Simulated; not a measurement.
The radon ion Rn3+, [Hg] 6p3. Method: non-relativistic Kohn-Sham, r2SCAN, spin-polarised, spherical densities, point nucleus; meta-GGA in the generalised Kohn-Sham scheme; computed with a radial shooting solver on a logarithmic mesh with Libxc functionals. Every spin shell is full or empty, so the densities are truly spherical. Functionals are evaluated on that one density, not self-consistently. Rank these exchange functionals by their error against the exact value of the orbitals, and give that value: LDA, B88, revPBE, RPBE, PW91, PW86, WC, G96, APBE, TPSS, SCAN, Tao-Mo.

Answer. Exact: -386.584 hartree. From best to worst, with 100 (|E| - |E exact|)/|E exact| (equal figures are ties): PW91 0.00, SCAN +0.01, B88 +0.02, APBE +0.19, RPBE -0.27, revPBE -0.30, G96 +0.42, PW86 -0.46, TPSS -0.48, WC -0.65, Tao-Mo -0.87, LDA -3.73.

Run time: the run behind this needed 0.43 s of wall time on one thread (processor not recorded).
